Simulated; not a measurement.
Reactions of CH5BOSi (`B[SiH2]C=O`).

Computed with an electronic-structure code on PBE0-D4/def2-TZVP structures; ΔE is electronic, products minus reactants. CCSD(T)/CBS is the MP2 limit (def2-TZVPP, def2-QZVPP) plus CCSD(T) − MP2 in def2-TZVPP, frozen cores. This one scheme is used for every species. Functionals use def2-TZVPP. One conformer a species, not always the lowest.

| reaction | PBE0-D4 (kJ/mol) | CCSD/CBS(def2) (kJ/mol) | CCSD(T)/CBS(def2) (kJ/mol) |
| --- | --- | --- | --- |
| `B[SiH2]C=O` + `N[SiH3]` → `B[SiH2]N[SiH3]` + `C=O` | -63 | -73 | -71 |
| `B[SiH2]C=O` + `O[SiH2]F` → `B[SiH2]O[SiH2]F` + `C=O` | -107 | -123 | -119 |
| `B[SiH2]C=O` + CH₃OH → `B[SiH2]OC` + `C=O` | -93 | -107 | -104 |
| `B[SiH2]C=O` + `CO[CH2][AlH][CH3]` → `B[SiH2]COC` + `[CH3][AlH][CH]=O` | 0 | -8 | -6 |

Largest T1 diagnostic: 0.016, for `B[SiH2]C=O`.

Wall times of runs on species here: PBE0-D4/def2-TZVP vibrational analysis (9 runs), 4 s to 3.9 min each. They ran on 2 to 4 threads of Arm Neoverse V1 or Arm Neoverse V2 (where recorded). Some shared hosts; development build.
